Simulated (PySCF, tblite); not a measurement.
Isomers of C6H13ClOSi. Computed values, GFN2-xTB/tblite, gas phase, harmonic and unscaled. The method is semi-empirical: single wavenumbers can be off by several per cent or more. Modes of hydrogen on silicon can be 10 to 20 % off. One conformer each.

Electronic energies: PBE0/pcSseg-1 single points on the GFN2-xTB geometries (PySCF, gas phase).

| SMILES | electronic energy, lowest = 0 (kJ/mol) |
| --- | --- |
| CC[C@@H]1C[C@]1(Cl)CO[SiH3] | 275.7 |
| C[C@@H]1CCOC[Si@@H](Cl)C1 | 116.6 |
| CC[C@@H]1[C@H](C)CO[Si@H]1Cl | 0.0 |
| C[C@@H]1C[C@H](Cl)COC[SiH2]1 | 277.9 |
| CC(C)[C@H](C=O)C[SiH2]Cl | 128.2 |
| C=C[SiH2][C@@](C)(Cl)COC | 354.8 |
| C=CC[Si@@H](Cl)[C@H](C)OC | 201.5 |

Task: How do GFN2-xTB zero-point energies change the relative energies?

Result: 
| SMILES | ZPE (kJ/mol) | of it from modes above 1550 cm⁻¹ | electronic (kJ/mol) | with ZPE, lowest = 0 (kJ/mol) | lowest mode (cm⁻¹) | rings |
| --- | --- | --- | --- | --- | --- | --- |
| CC[C@@H]1[C@H](C)CO[Si@H]1Cl | 476.9 | 228.4 | 0.0 | 0.0 | 64 | 1 |
| C[C@@H]1CCOC[Si@@H](Cl)C1 | 473.7 | 226.1 | 116.6 | 113.5 | 45 | 1 |
| CC(C)[C@H](C=O)C[SiH2]Cl | 460.9 | 233.9 | 128.2 | 112.3 | 43 | 0 |
| C=CC[Si@@H](Cl)[C@H](C)OC | 459.3 | 239.2 | 201.5 | 183.9 | 27 | 0 |
| CC[C@@H]1C[C@]1(Cl)CO[SiH3] | 454.6 | 220.9 | 275.7 | 253.5 | 12 | 1 |
| C[C@@H]1C[C@H](Cl)COC[SiH2]1 | 464.9 | 221.4 | 277.9 | 265.9 | 59 | 1 |
| C=C[SiH2][C@@](C)(Cl)COC | 452.0 | 233.7 | 354.8 | 330.0 | 40 | 0 |

The zero-point energies span 24.9 kJ/mol, from `C=C[SiH2][C@@](C)(Cl)COC` to `CC[C@@H]1[C@H](C)CO[Si@H]1Cl`. The lowest isomer stays, but the order above it changes.

Task: And how do the electronic energies of GFN2-xTB itself compare?

Result: `CC[C@@H]1[C@H](C)CO[Si@H]1Cl` 0.0; `C[C@@H]1CCOC[Si@@H](Cl)C1` 167.0; `CC(C)[C@H](C=O)C[SiH2]Cl` 178.1; `C=CC[Si@@H](Cl)[C@H](C)OC` 285.2; `CC[C@@H]1C[C@]1(Cl)CO[SiH3]` 162.3; `C[C@@H]1C[C@H](Cl)COC[SiH2]1` 288.0; `C=C[SiH2][C@@](C)(Cl)COC` 393.2 kJ/mol, lowest = 0. Against the energies above, taken from the same isomer `CC[C@@H]1[C@H](C)CO[Si@H]1Cl`, the largest difference is 113.4 kJ/mol.

Task: What do entropy and thermal enthalpy add at 298.15 K and 1 bar (rigid rotor, harmonic oscillator, one conformer each)?

Result: 
| SMILES | point group | symmetry number | S (J/(mol K)) | H − H(0) (kJ/mol) | ZPE + H − H(0) − TS (kJ/mol) |
| --- | --- | --- | --- | --- | --- |
| CC[C@@H]1[C@H](C)CO[Si@H]1Cl | C1 | 1 | 430.6 | 31.40 | 379.9 |
| C[C@@H]1CCOC[Si@@H](Cl)C1 | C1 | 1 | 426.4 | 30.71 | 377.3 |
| CC(C)[C@H](C=O)C[SiH2]Cl | C1 | 1 | 454.5 | 34.22 | 359.7 |
| C=CC[Si@@H](Cl)[C@H](C)OC | C1 | 1 | 494.2 | 37.23 | 349.2 |
| C[C@@H]1C[C@H](Cl)COC[SiH2]1 | C1 | 1 | 424.4 | 30.74 | 369.1 |
| C=C[SiH2][C@@](C)(Cl)COC | C1 | 1 | 476.0 | 36.70 | 346.8 |

Not tabulated: `CC[C@@H]1C[C@]1(Cl)CO[SiH3]` (lowest mode only 12 cm⁻¹).

Wall times with 22 atoms in the input: PBE0/pcSseg-1 NMR shielding in PySCF (7 runs), 52 s to 2 min each. They ran on one thread of various Arm Neoverse processors. Each time covers all that its run computed. The hosts were shared, so the times are rough.
